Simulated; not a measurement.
Values are calculated unless marked as measured or tabulated.
All-electron atom: Tm III in [Kr] 4d10 4f13.25 5s1.75 5p6 (fractional occupations, a model configuration). Code: a radial shooting solver on a logarithmic mesh with Libxc functionals. Model: Dirac Kohn-Sham, XLYP, spin-unpolarised, spherical densities, finite nucleus; open shells are shared between the two j in proportion to 2j + 1; Fermi nuclear charge, rms radius 5.2256 fm.

Normalised radial functions P(r) = r R(r) (large component), r in bohr:

r,5p1/2,4f5/2,6s1/2
0.0007274,0.0029,0.0000,0.0138
0.0008468,0.0034,0.0000,0.0156
0.0009858,0.0040,0.0000,0.0176
0.001148,0.0047,0.0000,0.0199
0.001336,0.0056,0.0000,0.0223
0.001555,0.0067,0.0000,0.0250
0.001811,0.0080,0.0000,0.0279
0.002108,0.0096,0.0000,0.0311
0.002454,0.0116,0.0000,0.0345
0.002857,0.0140,0.0000,0.0381
0.003326,0.0170,0.0000,0.0418
0.003872,0.0207,0.0000,0.0455
0.004507,0.0252,0.0000,0.0492
0.005247,0.0308,0.0000,0.0526
0.006108,0.0377,0.0000,0.0555
0.007111,0.0460,0.0000,0.0577
0.008213,0.0556,0.0000,0.0587
0.009561,0.0676,0.0000,0.0584
0.01113,0.0819,0.0001,0.0562
0.01296,0.0986,0.0001,0.0516
0.01508,0.1176,0.0002,0.0441
0.01756,0.1387,0.0004,0.0333
0.02044,0.1612,0.0007,0.0191
0.0238,0.1840,0.0012,0.0015
0.02771,0.2050,0.0021,-0.0188
0.03225,0.2214,0.0035,-0.0407
0.03755,0.2297,0.0059,-0.0619
0.04371,0.2255,0.0097,-0.0799
0.05089,0.2040,0.0157,-0.0910
0.05924,0.1612,0.0253,-0.0914
0.06897,0.0950,0.0400,-0.0781
0.08029,0.0070,0.0621,-0.0496
0.09347,-0.0958,0.0943,-0.0074
0.1088,-0.1998,0.1401,0.0430
0.1267,-0.2850,0.2028,0.0918
0.1475,-0.3279,0.2853,0.1258
0.1717,-0.3069,0.3890,0.1320
0.1999,-0.2108,0.5125,0.1019
0.2327,-0.0464,0.6509,0.0363
0.2709,0.1569,0.7944,-0.0513
0.3153,0.3492,0.9295,-0.1361
0.3671,0.4726,1.0409,-0.1885
0.4274,0.4788,1.1134,-0.1844
0.4975,0.3479,1.1368,-0.1159
0.5792,0.0981,1.1097,0.0033
0.6743,-0.2193,1.0385,0.1412
0.785,-0.5371,0.9350,0.2579
0.9139,-0.7923,0.8124,0.3175
1.055,-0.9373,0.6899,0.3014
1.229,-0.9738,0.5633,0.2046
1.43,-0.9024,0.4464,0.0412
1.665,-0.7553,0.3434,-0.1590
1.939,-0.5733,0.2564,-0.3591
2.257,-0.3938,0.1854,-0.5234
2.627,-0.2435,0.1293,-0.6242
3.058,-0.1342,0.0865,-0.6472
3.561,-0.0649,0.0548,-0.5924
4.145,-0.0269,0.0321,-0.4744
4.826,-0.0092,0.0169,-0.3289
5.618,-0.0026,0.0079,-0.1977
6.54,-0.0006,0.0032,-0.1021
7.613,-0.0001,0.0011,-0.0445
8.863,0.0000,0.0003,-0.0159
10.32,0.0000,0.0001,-0.0046

5p1/2: eigenvalue -45.481 eV, 3 radial nodes at r = 0.0812, 0.241, 0.608 bohr, <r> = 1.39 bohr, 90 % of the charge inside 2.05 bohr. 4f5/2: eigenvalue -17.722 eV, 0 radial nodes, <r> = 0.798 bohr, 90 % of the charge inside 1.40 bohr. 6s1/2 (empty): eigenvalue -15.578 eV, 5 radial nodes at r = 0.0241, 0.0957, 0.248, 0.577, 1.48 bohr, <r> = 3.27 bohr, 90 % of the charge inside 4.67 bohr.

Time and hardware: the run behind this needed 0.18 s (wall time) on one thread (processor not recorded).
